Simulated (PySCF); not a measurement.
**Distorted geometries of Lu(HCS2)3**

Lu(HCS2)3 (singlet in the valence; each metal's 4f electrons, 14 of them, lie in its core potential, out of spins and levels). PySCF 2.14.0, RKS PBE0, Lu lcecp-1-SVP with ECP60, S def2-SVP, C def2-SVP, H def2-SVP; non-relativistic Hamiltonian with scalar-relativistic core potentials where named; density fitting; no spin-orbit coupling. Relaxed geometry:

```xyz
13

Lu    0.0000    0.0000    0.0000
S     2.2723   -0.6778    1.3508
S     2.2723    0.6778   -1.3508
C     3.0149    0.0000    0.0000
H     4.1171    0.0000    0.0000
S    -0.5492    2.3068    1.3508
S    -1.7231    1.6290   -1.3508
C    -1.5074    2.6110    0.0000
H    -2.0585    3.5656    0.0000
S    -1.7231   -1.6290    1.3508
S    -0.5492   -2.3068   -1.3508
C    -1.5075   -2.6110    0.0000
H    -2.0586   -3.5655    0.0000
```

**Question.** Order these distorted geometries by energy above the relaxed one, lowest first.
A.
```xyz
13

Lu    0.0226   -0.0096    0.0077
S     2.2531   -0.6624    1.3360
S     2.2740    0.6243   -1.4141
C     3.0605    0.0283    0.0210
H     4.0804    0.0091   -0.0171
S    -0.5921    2.2466    1.3407
S    -1.7078    1.6133   -1.3238
C    -1.5050    2.6434    0.0033
H    -2.0694    3.5910    0.0517
S    -1.7365   -1.6317    1.3733
S    -0.5458   -2.2927   -1.3135
C    -1.5136   -2.6183   -0.0304
H    -2.0204   -3.5413   -0.0349
```
B.
```xyz
13

Lu   -0.0196    0.0056   -0.1698
S     2.2993   -0.6905    1.2640
S     2.2705    0.6872   -1.2668
C     2.9323    0.0758   -0.0116
H     3.9523   -0.0969    0.1748
S    -0.5121    2.3945    1.2569
S    -1.6383    1.5541   -1.2958
C    -1.3465    2.6708   -0.1747
H    -2.0885    3.4860    0.0154
S    -1.7968   -1.6021    1.5898
S    -0.5010   -2.2584   -1.3289
C    -1.4542   -2.7193   -0.0851
H    -2.0973   -3.5067    0.0319
```
C.
```xyz
13

Lu    0.0336    0.0587   -0.0797
S     2.2905   -0.6983    1.4302
S     2.2649    0.6940   -1.3425
C     2.9811   -0.0175   -0.0122
H     4.1964    0.0606   -0.0042
S    -0.5975    2.3292    1.3155
S    -1.7266    1.6967   -1.3488
C    -1.4762    2.6149    0.0169
H    -2.1073    3.4942   -0.0593
S    -1.6401   -1.6766    1.4846
S    -0.5552   -2.3240   -1.4060
C    -1.5037   -2.6400   -0.0448
H    -2.1599   -3.5918    0.0503
```

**Answer.** A (0.37 eV), C (0.88 eV), B (3.08 eV).

**Question.** Which forces (eV/Å) act in the one that lies 3.08 eV up?

**Answer.** 
```
Lu   0.31 -0.54  2.88
S   -2.48 -1.19  2.44
S   -1.97  2.97 -5.54
C    2.29 -2.37  3.56
H    2.51  0.82 -0.99
S    1.00 -0.06 -0.09
S   -1.46 -0.76 -3.85
C   -1.18  1.37  4.00
H    0.60  0.16 -1.10
S    1.40 -1.70 -4.09
S    0.07 -1.29 -1.11
C    0.51  5.47  4.15
H   -1.60 -2.87 -0.25
```
Forces carry noise of the integration grid, about 0.01 to 0.03 eV/Å.

An lcecp potential fixes the number of 4f electrons, so in runs with it no electron can move into or out of that shell.

Time and hardware: 4 timed runs behind this (inputs of 13 atoms) needed 26 s to 4.4 min of wall time each, on 4 threads of Arm Neoverse N1. The hosts were shared with other jobs.
